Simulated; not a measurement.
The cluster BO3H3, relaxed as a singlet with RKS PBE-D4/def2-TZVP, starting from the GFN2-xTB geometry. Force threshold 0.02 eV/Å.

The structure holds 2 bonds between oxygen atoms, so isomers without such links may lie far lower. The restricted singlet is unstable towards broken spin symmetry at other levels; at PBE-D4/def2-TZVP this wasn't settled. Another isomer (singlet) lies 4.25 eV lower at PBE0-D4/def2-TZVP; other spin states weren't run for this one.

Start:

```csv
atom,x (Å),y (Å),z (Å)
B1,0.728,0.090,-0.286
O2,-0.969,0.062,0.817
O3,0.133,-0.761,0.777
O4,-2.059,-0.452,0.492
H5,0.448,-0.445,-1.319
H6,-0.076,1.007,-0.475
H7,1.796,0.499,-0.005
```

```json
{"step": "1", "energy (eV)": "-6854.5311", "largest force component (eV/Å)": "2.757", "SCF passes": "22"}
{"step": "2", "energy (eV)": "-6854.7934", "largest force component (eV/Å)": "1.861", "SCF passes": "30"}
{"step": "3", "energy (eV)": "-6854.9677", "largest force component (eV/Å)": "1.455", "SCF passes": "30"}
{"step": "4", "energy (eV)": "-6855.0358", "largest force component (eV/Å)": "1.865", "SCF passes": "31"}
{"step": "5", "energy (eV)": "-6855.1095", "largest force component (eV/Å)": "1.441", "SCF passes": "23"}
{"step": "6", "energy (eV)": "-6855.1691", "largest force component (eV/Å)": "0.387", "SCF passes": "32"}
{"step": "7", "energy (eV)": "-6855.1995", "largest force component (eV/Å)": "0.444", "SCF passes": "32"}
{"step": "8", "energy (eV)": "-6855.2350", "largest force component (eV/Å)": "1.066", "SCF passes": "31"}
{"step": "9", "energy (eV)": "-6855.2938", "largest force component (eV/Å)": "0.759", "SCF passes": "32"}
{"step": "10", "energy (eV)": "-6855.3293", "largest force component (eV/Å)": "0.298", "SCF passes": "25"}
{"step": "11", "energy (eV)": "-6855.3309", "largest force component (eV/Å)": "0.151", "SCF passes": "25"}
{"step": "12", "energy (eV)": "-6855.3379", "largest force component (eV/Å)": "0.070", "SCF passes": "25"}
{"step": "13", "energy (eV)": "-6855.3390", "largest force component (eV/Å)": "0.029", "SCF passes": "25"}
{"step": "14", "energy (eV)": "-6855.3391", "largest force component (eV/Å)": "0.015", "SCF passes": "26"}
```

Force components are those of the run's own axes.

End:

Cartesian coordinates in Å:
```
B 0.686 0.272 -0.429
O -1.462 -0.024 0.709
O -0.134 -0.636 0.300
O -2.196 -0.780 1.340
H 1.055 -0.391 -1.424
H 0.248 1.377 -0.626
H 1.803 0.182 0.130
```

By distances, no bond broke or formed. The bond that changes most is O2–O3, from 1.38 to 1.52 Å (atoms count from 1). A close non-bonded pair moves further: O2–H6, from 1.83 to 2.58 Å.

No frequencies were taken in this run, so the end may be a saddle point.

It took 14 s on 2 threads of Arm Neoverse V2 on a shared host.
